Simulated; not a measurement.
PBE against CCSD(T) for [BrSi]+. Each level is taken at its own relaxed geometries (where no basis is named, def2-TZVP; correlated levels with the program's default frozen cores; DFT functionals carry a dispersion term only where D3 is named; B3LYP without a tag has the VWN-RPA local term).

The structure compared is the lowest at CCSD(T) among those that both levels reach and that pass the checks made (modes over 15 cm⁻¹, clear bonding, no singlet with degenerate open orbitals and, where defined, T1 under 0.022 for singlets or 0.03 for open shells and <S²> within 0.1 of the pure value). Its geometry at PBE:

```xyz
2

Si     0.0378    -0.0534    -1.0635
Br    -0.0378     0.0534     1.0635
```
Charge +1, spin multiplicity 1.

```tsv
quantity	B3LYP/6-31G*	HF/STO-3G	PBE	r2SCAN	B3LYP (VWN5)	PBE0	MP2/6-31G*	CCSD(T)
triplet above singlet (kcal/mol)	80.6	-	78.4	73.9	80.8	76.9	-	___
mean Br–Si bond of the singlet (Å)	2.134	2.117	2.131	2.114	2.123	2.109	2.110	___
highest mode of the singlet (cm⁻¹)	512	613	506	523	514	532	547	___
```

Task: Estimate the withheld CCSD(T) values from the levels shown.

Result: 
- triplet above singlet (kcal/mol), CCSD(T): 81.3
- mean Br–Si bond of the singlet (Å), CCSD(T): 2.112
- highest mode of the singlet (cm⁻¹), CCSD(T): 534

PBE − CCSD(T): triplet above singlet (kcal/mol) -2.9; mean Br–Si bond of the singlet (Å) +0.019; highest mode of the singlet (cm⁻¹) -27.

A dash: that level gave no like point that passes the checks.

Energy differences are electronic, without zero-point terms. Open shells are unrestricted. Singlets are restricted at PBE, r2SCAN, B3LYP (VWN5), PBE0, CCSD(T), MP2/6-31G*. Singlets are unrestricted at B3LYP/6-31G*, HF/STO-3G. CCSD(T) started from a stationary point reached with PBE0/def2-TZVP. The multiplicity alone is fixed; the levels may sit in different spatial states. 

CCSD(T) is a level with limits of its own, so these are differences from it and not errors. Atoms up to krypton are treated without relativity. Differences are taken before rounding.
Like structures have the same bonds, angles within 12° and torsions within 30°; open shells and d-metal species must also agree within 0.045 Å and 12 % in the top mode, and such a diatomic may not be both longer by over 0.015 Å and stiffer by over 3 % at one level, to screen out the grossest mismatches of electronic state.
Bonds are judged by distance (1.2 times the sum of covalent radii, 1.32 for bridging hydrogen, 1.5 where pieces are held stiffly; atoms across a flat four-ring of two O, N, S or halogen bridges, and doubly bridged s-block atoms, are not joined).
